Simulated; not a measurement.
C2H7O (SMILES C[OH+]C), charge +1, singlet, at a GFN2-xTB geometry. Base run: PBE/6-31G.

The program was given this input:
Input:
```yaml
crystal:
  periodic: [false, false, false]
  atoms:
    - {symbol: C, position_ang: [1.10967298, 0.54922356, 0.04860559]}
    - {symbol: O, position_ang: [0.03350020, -0.26768774, -0.47828916]}
    - {symbol: C, position_ang: [-1.16420259, -0.25473849, 0.33929896]}
    - {symbol: H, position_ang: [1.40258613, 0.23749568, 1.05185818]}
    - {symbol: H, position_ang: [0.76404907, 1.58231963, 0.06944989]}
    - {symbol: H, position_ang: [1.95603381, 0.47188039, -0.63243928]}
    - {symbol: H, position_ang: [0.34834441, -1.19130007, -0.56990702]}
    - {symbol: H, position_ang: [-1.90557419, -0.89344774, -0.13876942]}
    - {symbol: H, position_ang: [-1.53957651, 0.76783903, 0.36394651]}
    - {symbol: H, position_ang: [-0.96668669, -0.60019546, 1.35474718]}
basis:
  gaussian:
    orbitals: 6-31G
hamiltonian:
  xc: pbe
total_charge: 1
```

Variants of this job, named by their change:

| change | ΔE vs base (kcal/mol) | <S^2> |
|---|---|---|
| base | 0.000 | 0.000 |
| charge = 2; multiplicity = 2 | 423.0 | 0.751 |
| charge = 2; multiplicity = 4 | 636.3 | 3.752 |
| reference = unrestricted | 0.000 | 0.000 |
| charge = 0; multiplicity = 2; reference = restricted open-shell | -75.8 | 0.750 |
| charge = 1; multiplicity = 5 | 448.2 | 6.002 |
| charge = 3; multiplicity = 1 | 1044.7 | 0.000 |
| charge = 1; multiplicity = 3 | 184.9 | 2.001 |
| charge = 2; multiplicity = 2; reference = restricted open-shell | 423.3 | 0.750 |
| charge = 1; multiplicity = 5; reference = restricted open-shell | 448.9 | 6.000 |
| charge = 2; multiplicity = 4; reference = restricted open-shell | 636.8 | 3.750 |
| charge = 0; multiplicity = 2 | -76.0 | 0.751 |

All states are at the same geometry, so the differences are vertical. Another spin state of an ion may lie lower. Anions depend strongly on diffuse functions, and one that lies above the neutral species isn't bound at this level. A row whose <S^2> is well above S(S+1) is a mixture of spin states.
